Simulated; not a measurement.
One geometry of Ag(IH)(SiH3) (C3H7AgN2Si), several levels of theory.

```yaml
crystal:
  periodic: [false, false, false]
  atoms:
    - {symbol: Ag, position_ang: [0.004656, 0.015196, -1.482794]}
    - {symbol: C, position_ang: [-0.003169, 0.003683, 0.651877]}
    - {symbol: C, position_ang: [0.621491, -0.282291, 2.839449]}
    - {symbol: C, position_ang: [-0.644209, 0.247225, 2.839828]}
    - {symbol: N, position_ang: [0.974089, -0.414569, 1.504947]}
    - {symbol: N, position_ang: [-0.986752, 0.405585, 1.505494]}
    - {symbol: Si, position_ang: [0.015848, 0.019512, -3.900563]}
    - {symbol: H, position_ang: [1.863971, -0.783193, 1.167538]}
    - {symbol: H, position_ang: [1.279027, -0.566731, 3.666101]}
    - {symbol: H, position_ang: [-1.308033, 0.515344, 3.666912]}
    - {symbol: H, position_ang: [-1.874265, 0.780406, 1.168684]}
    - {symbol: H, position_ang: [1.347975, 0.381626, -4.535587]}
    - {symbol: H, position_ang: [-0.958579, 0.989985, -4.546892]}
    - {symbol: H, position_ang: [-0.332061, -1.311768, -4.544994]}
basis:
  gaussian: {orbitals: def2-TZVP, initial_orbitals: start.molden}
hamiltonian: {xc: pbe0, dispersion: d4}
scf: {omitted_lower_state_checks: [starts]}
output: {orbitals: {seedname: orbitals}}
```

The file start.molden holds the orbitals of an earlier run on this structure, at another level or in another basis.

```sh
$ dft run in.yaml --threads 4 --pin off --events-out ev --progress --plain --max-ram 4787MiB
```

Output, abridged:

```
Functional definition: PBE0
1812 factors; their error is unknown
mean field evaluation 1: about -17960.6094 eV, gradient 2.0e2 eV
mean field evaluation 2: about -18006.9558 eV, gradient 7.5e1 eV
mean field evaluation 4: about -18072.6426 eV, gradient 2.5e1 eV
mean field evaluation 8: about -18074.2084 eV, gradient 2.1e-4 eV
mean field -18074.20838301 eV, -664.2149069372 hartree, gradient 1.9e-5 eV, S^2 0.000000; 0 other end points of the search recorded, 0 dependent functions left out
reference -18074.20842854 eV, -664.2149086102 hartree; 36, 36 occupied and 238, 238 virtual orbitals, 1812 factors
Total energy: -18074.52251549 eV, -664.2264510930 hartree
Checks for a lower state left out: starts
```

It took 6.5 s on 4 threads of Arm Neoverse V1 on a shared host, peak host memory 0.93 GiB.

The first input with `correlation: {method: mp2}` and without the key `hamiltonian` (abridged; 6.5 s):

```
Functional definition: HF
mean field -18005.45568452 eV, -661.6882918700 hartree, gradient 4.9e-6 eV, S^2 0.000000
10 core orbitals not correlated, not the lowest: weight in the atoms' cores, before any rotation towards them, 1.000 or more for the frozen orbitals, at most 0.000 for the correlated occupied ones
second order -40.98108471 eV of doubles, -0.00000000 eV of singles
Total energy: -18046.43676923 eV, -663.1943189551 hartree
Checks for a lower state left out: starts
```

First input, but with `hamiltonian: {xc: r2scan, dispersion: d4}` (abridged; 7.5 s):

```
Functional definition: r2SCAN
mean field -18082.14854097 eV, -664.5067023602 hartree, gradient 1.1e-5 eV, S^2 0.000000
Total energy: -18082.24105221 eV, -664.5101020855 hartree
Checks for a lower state left out: starts
```

The first input with `gaussian: {orbitals: def2-SVP, initial_orbitals: start.molden}`, `correlation: {method: ccsd_t}` and without the key `hamiltonian` (abridged; 77 s):

```
Functional definition: HF
mean field -17995.06889529 eV, -661.3065844062 hartree, gradient 1.8e-6 eV, S^2 0.000000
10 core orbitals not correlated, not the lowest: weight in the atoms' cores, before any rotation towards them, 1.000 or more for the frozen orbitals, at most 0.000 for the correlated occupied ones
second order -32.59369437 eV of doubles, -0.00000000 eV of singles
cycle   1  -32.24830700 eV  change    3.5e-1 eV  update   1.6e-1
cycle   2  -33.19410740 eV  change   -9.5e-1 eV  update   5.2e-2
cycle   3  -33.44442412 eV  change   -2.5e-1 eV  update   3.0e-2
cycle   4  -33.43575090 eV  change    8.7e-3 eV  update   9.2e-3
cycle   5  -33.42340881 eV  change    1.2e-2 eV  update   4.2e-3
cycle   6  -33.42586208 eV  change   -2.5e-3 eV  update   1.5e-3
cycle   7  -33.42542841 eV  change    4.3e-4 eV  update   5.6e-4
cycle   8  -33.42483228 eV  change    6.0e-4 eV  update   2.3e-4
cycle   9  -33.42487370 eV  change   -4.1e-5 eV  update   8.0e-5
cycle  10  -33.42497876 eV  change   -1.1e-4 eV  update   3.2e-5
cycle  11  -33.42493506 eV  change    4.4e-5 eV  update   1.6e-5
perturbative correction -1.27298685 eV, -0.0467814038 hartree
Total energy: -18029.76681720 eV, -662.5817095174 hartree
Checks for a lower state left out: starts
```

First input, but with `gaussian: {orbitals: STO-3G}`, `hamiltonian: {xc: hf}` (abridged; 0.6 s):

```
Functional definition: HF
mean field -153904.62369184 eV, -5655.8906003744 hartree, gradient 1.6e-5 eV, S^2 0.000000
Total energy: -153904.62369184 eV, -5655.8906003744 hartree
Checks for a lower state left out: starts
```

The first input with `gaussian: {orbitals: def2-SVP, initial_orbitals: start.molden}`, `hamiltonian: {xc: pbe, dispersion: d4}` (abridged; 2 s):

```
Functional definition: PBE
mean field -18063.28628751 eV, -663.8135273309 hartree, gradient 1.2e-5 eV, S^2 0.000000
Total energy: -18063.65645159 eV, -663.8271306099 hartree
Checks for a lower state left out: starts
```

The first input with `hamiltonian: {xc: {name: r2SCAN0}, dispersion: d4}` (abridged; 9.5 s):

```
Functional definition: r2SCAN0
mean field -18079.98543350 eV, -664.4272096269 hartree, gradient 2.0e-5 eV, S^2 0.000000
Total energy: -18080.09487432 eV, -664.4312315028 hartree
Checks for a lower state left out: starts
```

Geometry: PBE-D4/def2-SVP.

In the def2 sets Ag takes a core potential, while STO-3G treats all electrons; there is no spin–orbit coupling. Correlated methods freeze 10 core orbitals; core or outer-core shells of Ag are correlated, in sets that lack core-valence functions. At MP2/def2-TZVP, CCSD(T)/def2-SVP the test of the restricted singlet for broken spin symmetry was undecided. No other spin state of charge 0 was run. Another isomer (singlet) lies 0.06 eV lower at PBE-D4/def2-SVP; other spin states weren't run for this one.
